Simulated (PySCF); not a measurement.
1,4-dioxane (C4H8O2), SMILES C1COCCO1, in the twist-boat conformation (D2, no centre of inversion), not the chair that the real molecule takes.

Coordinates come from a ωB97X-D3(BJ)/def2-SVP optimisation. Only the twist-boat was computed; the chair is lower in energy and, being centrosymmetric, has different selection rules.

The numbers are results of PySCF with TDA-LC-ωPBE/def2-SVPD, not measurements.

Vertical excitations. The molecule is in vacuum. State labels are in the point group D2.

```
state  symmetry  energy (eV)  λ (nm)      f                                                main pairs
-----  --------  -----------  ------  -----  --------------------------------------------------------
S1           B3         7.61     163  0.000                                            HOMO→LUMO 78 %
S2           B1         7.91     157  0.006                        HOMO−1→LUMO 58 %, HOMO→LUMO+3 24 %
S3           B2         8.36     148  0.002                                          HOMO→LUMO+2 90 %
S4           B3         8.43     147  0.006                                          HOMO→LUMO+4 72 %
S5            A         8.62     144  0.000                                          HOMO→LUMO+1 79 %
S6            A         8.78     141  0.000                                          HOMO−2→LUMO 77 %
S7           B1         8.81     141  0.041     HOMO−1→LUMO+4 46 %, HOMO−1→LUMO 25 %, HOMO→LUMO+3 8 %
S8            A         8.85     140  0.000                                        HOMO−1→LUMO+2 81 %
S9           B2         9.01     138  0.008                      HOMO−1→LUMO+1 67 %, HOMO→LUMO+5 23 %
S10          B1         9.41     132  0.010  HOMO→LUMO+3 56 %, HOMO−1→LUMO+4 13 %, HOMO−1→LUMO+7 11 %
T1           B3         7.41     167      0                                            HOMO→LUMO 67 %
T2           B1         7.68     161      0    HOMO−1→LUMO 41 %, HOMO→LUMO+3 21 %, HOMO−1→LUMO+4 19 %
T3           B3         7.84     158      0                          HOMO→LUMO+4 60 %, HOMO→LUMO 14 %
T4           B2         8.10     153      0                                          HOMO→LUMO+2 85 %
```
Triplets are in the Tamm–Dancoff approximation.
